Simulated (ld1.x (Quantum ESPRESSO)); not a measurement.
# Fr (Z = 87): RRKJ pseudisation with PBEsol, scalar-relativistic reference atom.

ld1.x (Quantum ESPRESSO) 7.5 input, shortened:

```
&input
   title='Fr', zed=87., rel=1, dft='PBESOL', iswitch=3,
   config='[Rn] 6d0 7s0 7p1'
 /
 &inputp
   pseudotype=2, tm=.false., rho0=0.001, lloc=2,
   nlcc=.true., new_core_ps=.true., rcore=1.35
 /
3
6S  1  0   2.00   0.00  1.60  1.60  0.0
6P  2  1   6.00   0.00  3.00  3.00  0.0
6D  3  2   0.00   0.00  4.20  4.20  0.0
 &test
   configts(1)='6s2 6p6 6d0 7s0 7p1'
 /
```

Occupied shells without a wave of their own: 7p. They enter only through the test configuration that unscreens the potential, and ld1.x also counts them in the model core charge.

All-electron outer shells of the reference configuration (PBEsol, scalar-relativistic, ld1.x):

| shell | level (eV) | outermost node (bohr) | outermost maximum (bohr) |
| --- | --- | --- | --- |
| 5p | -145.02 | 0.44 | 0.79 |
| 5d | -59.13 | 0.47 | 0.90 |
| 6s | -30.05 | 0.88 | 1.58 |
| 6p | -13.71 | 1.01 | 1.93 |
| 7s | -2.88 | 2.11 | 4.41 |
| 7p | -1.26 | 2.77 | 7.18 |
| 6d | -0.99 | 1.28 | 3.57 |

What the tests gave:

| Quantity | Value |
| --- | --- |
| Cutoffs needed | 45 Ry and 60 Ry (the cutoffs (Ry, on a coarse ladder) from which the occupation-weighted sum of valence levels, in a spherical-Bessel basis at the reference potential, stays within 10 and 1 mRy of its value at 400 Ry) |
| Ghost test | no extra level below or beside the all-electron valence levels (s, p, d, f tested) (spherical-Bessel basis up to 400 Ry, 20 bohr box) |
| Configuration tests | 5 of 7 tests not solved or not reliable; not counted: 6s2 6p6 6d1 7s0 7p0 (solver errors, printed error -467 eV); 6s2 6p5 6d0 7s1 7p0 (solver errors, printed error -449 eV); 6s2 6p6 6d0.5 7s0.5 7p0 (solver errors, printed error -449 eV); 2 more |

ld1.x takes every shell without a wave as core, so the model core holds the 7p electrons as well and exchange and correlation see them twice. This cancels in the reference configuration, but the file is broken for other ones, and its errors say nothing about a proper core correction.

Generation and tests took about 3.1 s on one core of a shared server CPU.
